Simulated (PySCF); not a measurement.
C3H6O, charge +1, doublet, at a GFN2-xTB geometry (a state made from the parent by changing its charge; the spin is typed, not shown lowest).

Input for PySCF:
```python
from pyscf import gto, scf

mol = gto.Mole()
mol.atom = '''
    C    -1.185976   -0.144413   -0.713737
    C    -0.012713   -0.003753    0.242234
    C     1.255795    0.165764   -0.577458
    O    -0.075849   -0.023178    1.413201
    H    -1.302585   -1.216449   -0.902094
    H    -1.036215    0.370900   -1.659441
    H    -2.069112    0.238182   -0.193805
    H     2.088288   -0.171099    0.047009
    H     1.229215   -0.377623   -1.519424
    H     1.354563    1.235928   -0.784094
'''
mol.basis = 'sto-3g'
mol.charge = 1
mol.spin = 1
mol.verbose = 4
mol.build()

mf = scf.UHF(mol)
mf.kernel()
```

Question: What is the computed total energy (HF/STO-3G (PySCF))?

Answer: -5150.8782 eV

Question: Estimate the Mulliken (on the basis functions themselves) charges in atom order that HF/STO-3G returns for this input.

Answer: C1 -0.18, C2 0.33, C3 -0.18, O4 0.11, H5 0.16, H6 0.15, H7 0.14, H8 0.14, H9 0.16, H10 0.16

These values belong to the state on which the SCF converged, which isn't shown to be the lowest.
